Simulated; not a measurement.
Species: a nucleus of charge 99.3 with 97 electrons. Configuration: [Rn] 5f11. All-electron calculation, scalar-relativistic Kohn-Sham, r2SCAN, spin-polarised, spherical densities, finite nucleus; open shells are filled with parallel spins first (spin-orbit coupling, left out, can overturn this in heavy ions); meta-GGA in the generalised Kohn-Sham scheme; Fermi nuclear charge, rms radius 5.85 fm (estimated from 0.836 A^(1/3) + 0.57 fm). Program: a radial shooting solver on a logarithmic mesh with Libxc functionals.

Normalised radial functions P(r) = r R(r), r in bohr:

r	5d down	6p up
0.001406	0.0001	0.0051
0.001623	0.0001	0.0064
0.00189	0.0002	0.0081
0.002183	0.0003	0.0101
0.002521	0.0005	0.0126
0.002934	0.0007	0.0159
0.003389	0.0010	0.0198
0.003914	0.0015	0.0245
0.004556	0.0022	0.0306
0.005262	0.0031	0.0377
0.006077	0.0045	0.0461
0.007018	0.0065	0.0561
0.00817	0.0096	0.0685
0.009435	0.0138	0.0819
0.0109	0.0196	0.0970
0.01269	0.0284	0.1143
0.01465	0.0400	0.1314
0.01692	0.0558	0.1480
0.0197	0.0785	0.1634
0.02275	0.1069	0.1737
0.02627	0.1437	0.1771
0.03034	0.1897	0.1705
0.03532	0.2487	0.1493
0.04079	0.3135	0.1131
0.04711	0.3836	0.0604
0.05484	0.4566	-0.0110
0.06334	0.5144	-0.0873
0.07315	0.5473	-0.1615
0.08515	0.5370	-0.2209
0.09834	0.4679	-0.2420
0.1136	0.3296	-0.2143
0.1312	0.1226	-0.1322
0.1527	-0.1508	0.0040
0.1764	-0.4220	0.1526
0.2037	-0.6482	0.2785
0.2371	-0.7691	0.3371
0.2738	-0.7186	0.2883
0.3162	-0.4881	0.1348
0.3681	-0.0788	-0.1019
0.4252	0.3931	-0.3270
0.491	0.8473	-0.4730
0.5671	1.1866	-0.4787
0.6602	1.3495	-0.3118
0.7624	1.3088	-0.0242
0.8805	1.1223	0.3162
1.025	0.8453	0.6425
1.184	0.5789	0.8538
1.367	0.3568	0.9393
1.592	0.1901	0.8991
1.838	0.0927	0.7695
2.123	0.0397	0.5938
2.452	0.0146	0.4131
2.854	0.0042	0.2499
3.296	0.0010	0.1372
3.807	0.0002	0.0659
4.431	0.0000	0.0259
5.118	0.0000	0.0089

5d down: eigenvalue -153.24 eV, 2 radial nodes at r = 0.141, 0.377 bohr, <r> = 0.753 bohr, 90 % of the charge inside 1.09 bohr. 6p up: eigenvalue -44.403 eV, 4 radial nodes at r = 0.0537, 0.152, 0.346, 0.770 bohr, <r> = 1.59 bohr, 90 % of the charge inside 2.29 bohr.

Cost: the run behind this took 0.32 s of wall time on one thread (processor not recorded).
